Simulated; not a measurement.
A structure relaxed at r2SCAN-D4/def2-SVP, charge 0, singlet:

```tsv
atom	x (Å)	y (Å)	z (Å)
B1	0.263	0.923	-0.281
Cl2	0.289	2.213	0.914
Cl3	0.695	1.281	-1.946
N4	-0.099	-0.378	0.091
C5	-0.419	-1.482	0.443
O6	-0.729	-2.557	0.779
```

(1) Give its formula, name or SMILES.

(2) Summarise the bond lengths by kind (pairs closer than 1.2 times the sum of covalent radii, bridged metal pairs left out).

Results:

(1) BCl2(NCO) (BCNCl₂O).

(2) 2 × B–Cl 1.76 Å; 1 × C–N 1.20 Å; 1 × B–N 1.40 Å; 1 × C–O 1.17 Å.

Run time: the r2SCAN-D4/def2-SVP relaxation behind this (6 atoms in its input) needed 12 s (wall time) on 4 threads of Arm Neoverse V2. The host was shared, so the time is rough. The program was a development build.
